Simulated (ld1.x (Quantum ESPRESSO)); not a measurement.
The numbers below are computed, except where a source is named.
## Pseudopotentials across the periodic table

Generated with ld1.x 7.5 (TM, RRKJ, ultrasoft, PAW), atompaw 4.2 or ONCVPSP 4.0.1. The cutoff is in Ry: for ld1.x and atompaw files where the sum of valence levels is converged to 10 mRy in a Bessel basis, for ONCV files where the hardest occupied wave has 1 mHa per electron of residual kinetic energy. The error is the largest all-electron minus pseudo excitation energy over each file’s own test configurations (ionisations up to +4, promotions, holes and added fractions of an electron), all of which were solved. The labels leave out finer settings (local radius, basis sizes, second energies), which also bear on the numbers. Spin-polarised tests are not counted. The rows are a selection from randomly drawn settings: files with unsolved tests, undetermined cutoffs or missed reference levels are left out.

A true bound ghost makes a file unfit for plane-wave use even where its test errors are small: the radial tests pick states by their node count and pass the ghost by.

```tsv
element	potential	cutoff (Ry)	largest error (meV)	bound ghosts
Al	PAW, PBE, scalar-relativistic, rc 1.90/2.65 (sp), local smoothed, core correction yes, reference 3s2 3p1	8	-18	none
Fe	ultrasoft, PBE, scalar-relativistic, rc 1.30/1.90/1.60 (spd), local smoothed, core correction no, reference 3s2 3p6 3d6 4s1 4p0	45	+43	none
Mo	TM, PBEsol, scalar-relativistic, rc 1.05/1.95/1.35 (spd), local p, core correction yes, reference 4s2 4p6 4d6 5s0 5p0	100	+298	none
Ag	TM, LDA (PZ), scalar-relativistic, rc 2.40/3.55/1.90 (spd), local s, core correction yes, reference 4d10 5s1 5p0	55	-629	none
Hf	ultrasoft, PBE, fully relativistic, rc 1.85/2.45/2.10 (spd), local smoothed, core correction yes, reference 5s2 5p6 5d2.5 6s1.5 6p0	21	-123	none
Po	PAW, Wu–Cohen, scalar-relativistic, rc 2.05/2.55/2.05 (spd), local smoothed, core correction yes, reference 5d10 6s2 6p4	30	-45	none
Cm	TM, PBE, fully relativistic, rc 2.90/4.20/3.80/1.25 (spdf), local smoothed, core correction no, reference 5f7 6d1 7s0 7p0	160	+403	s, p3/2, p1/2
```

Fill in the row for W: TM, Wu–Cohen, scalar-relativistic, rc 2.55/3.90/1.60 (spd), local smoothed, core correction yes, reference 5d4 6s1.75 6p0.25.

cutoff 30 Ry, largest error -115 meV, bound ghosts: s.

Fill in the row for Pt: TM, PW91, scalar-relativistic, rc 2.50/4.00/1.35 (spd), local s, core correction no, reference 5d9 6s1 6p0.

cutoff 55 Ry, largest error -213 meV, bound ghosts: none.

Run times: 9 timed runs behind this took 1.1 to 5.2 s of wall time each (median 1.9 s), on one thread (processor not recorded).
